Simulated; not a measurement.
Values are calculated unless marked as measured or tabulated.
All-electron atom: S+ in [He] 2s2 2p5.5 3s2 3p3 4f0.5 (fractional occupations, a model configuration).

Level of theory: scalar-relativistic Kohn-Sham, B86b exchange with PBE correlation, spin-polarised, spherical densities, finite nucleus; open shells are filled with parallel spins first; Fermi nuclear charge, rms radius 3.2611 fm (a radial shooting solver on a logarithmic mesh with Libxc functionals).

Energy parts (eV):
| part | energy |
|---|---|
| total | -10766.513 |
| kinetic | 10809.395 |
| electron-nucleus | -25344.603 |
| Hartree | 4443.163 |
| exchange-correlation | -674.468 |

Orbitals (lengths in bohr, moments of r in powers of bohr; <r^-3> diverges for s and p1/2; r(max) is where P^2 peaks):
orbital  occ.  eigenvalue (eV)    <r^-3>      <r^4>   r(max)
1s up       1        -2442.482         -  0.0004119  0.06329
1s down     1        -2441.005         -  0.0004109  0.06327
2s up       1        -240.4807         -     0.1277   0.3852
2s down     1        -238.2048         -     0.1280   0.3859
2p up       3        -186.3781     84.32     0.1177   0.3218
2p down   2.5        -183.6891     83.79     0.1184   0.3229
3s up       1         -35.0824         -      12.22    1.342
3s down     1         -31.2213         -      13.20    1.338
3p up       3         -23.5053     7.786      20.83    1.455
4f up     0.5          -2.1254  0.001944      19090    9.628

The highest occupied level is 4f up at -2.125 eV. The density falls to 0.001 e/bohr^3 at r = 3.49 bohr. The electron density at the nucleus is 2968 e/bohr^3 (large components only). Summed over all electrons, <r^2> = 76.26 bohr^2, which gives a Langevin (diamagnetic) susceptibility term of -60.4 x 10^-6 cm^3/mol.

Empty levels of this run are not shown, since the potential may be unsettled where no density lies.

Timing: the calculation behind this took 0.28 s of wall time on one thread (processor not recorded).
